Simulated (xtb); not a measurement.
xtb input (GFN1-xTB):

```bash
xtb mol.xyz --gfn 1 --sp --chrg 1 --uhf 1
```
mol.xyz:
```
3

Ge     0.00055146    -0.00516327     0.54068547
Cl     1.17608187     1.39339809    -0.49682065
Cl    -1.17711991    -1.38367900    -0.52094022
```

End of the output:

```
         :::::::::::::::::::::::::::::::::::::::::::::::::::::
         ::                     SUMMARY                     ::
         :::::::::::::::::::::::::::::::::::::::::::::::::::::
         :: total energy              -9.752824552950 Eh    ::
         :: gradient norm              0.009553161730 Eh/a0 ::
         :: HOMO-LUMO gap              2.607466497371 eV    ::
         ::.................................................::
         :: SCC energy                -9.766037103089 Eh    ::
         :: -> electrostatic           0.098823489461 Eh    ::
         :: repulsion energy           0.014319644923 Eh    ::
         :: dispersion energy         -0.001107094784 Eh    ::
         :: halogen bond corr.         0.000000000000 Eh    ::
         :: add. restraining           0.000000000000 Eh    ::
         :: total charge               1.000000000000 e     ::
         :::::::::::::::::::::::::::::::::::::::::::::::::::::

           -------------------------------------------------
          |                Property Printout                |
           -------------------------------------------------

    * Orbital Energies and Occupations

         #    Occupation            Energy/Eh            Energy/eV
      -------------------------------------------------------------
         1        2.0000           -1.1239494             -30.5842
         2        2.0000           -1.1236817             -30.5769
         3        2.0000           -0.7903979             -21.5078
         4        2.0000           -0.6945078             -18.8985
         5        2.0000           -0.6809930             -18.5308
         6        2.0000           -0.6758496             -18.3908
         7        2.0000           -0.6700247             -18.2323
         8        2.0000           -0.6574723             -17.8907
         9        1.0000           -0.5901043             -16.0576 (HOMO)
        10                         -0.4942816             -13.4501 (LUMO)
        11                         -0.4001706             -10.8892
        12                         -0.3524813              -9.5915
        13                         -0.3351437              -9.1197
        14                         -0.3344587              -9.1011
        15                         -0.2952508              -8.0342
Note: The following floating-point exceptions are signalling: IEEE_UNDERFLOW_FLAG IEEE_DENORMAL
normal termination of xtb
        16                         -0.2623704              -7.1395
        17                         -0.2595450              -7.0626
        18                         -0.2581812              -7.0255
        19                         -0.2562421              -6.9727
        20                         -0.2551389              -6.9427
       ...                                ...                  ...
        27                          0.0018374               0.0500
      -------------------------------------------------------------
                  HL-Gap            0.0958226 Eh            2.6075 eV
             Fermi-level           -0.5829906 Eh          -15.8640 eV

  Mulliken/CM5 charges         n(s)   n(p)   n(d)
     1Ge    0.64497  0.61609   1.565  1.203  0.586
     2Cl    0.17752  0.19195   1.940  4.885 -0.002
     3Cl    0.17752  0.19195   1.940  4.885 -0.002

Wiberg/Mayer (AO) data.
largest (>0.10) Wiberg bond orders for each atom

 ---------------------------------------------------------------------------
     #   Z sym  total        # sym  WBO       # sym  WBO       # sym  WBO
 ---------------------------------------------------------------------------
     1  32 Ge   3.152 --     2 Cl   1.576     3 Cl   1.576
     2  17 Cl   1.716 --     1 Ge   1.576     3 Cl   0.140
     3  17 Cl   1.716 --     1 Ge   1.576     2 Cl   0.140
 ---------------------------------------------------------------------------

Topologies differ in total number of bonds
Writing topology from bond orders to xtbtopo.mol

 dipole moment from electron density (au)
     X       Y       Z
   0.0009  -0.0081   0.8435  total (Debye):    2.144

           -------------------------------------------------
          | TOTAL ENERGY               -9.752824552950 Eh   |
          | GRADIENT NORM               0.009553161730 Eh/α |
          | HOMO-LUMO GAP               2.607466497371 eV   |
           -------------------------------------------------

------------------------------------------------------------------------
------------------------------------------------------------------------
 total:
 SCF:
```
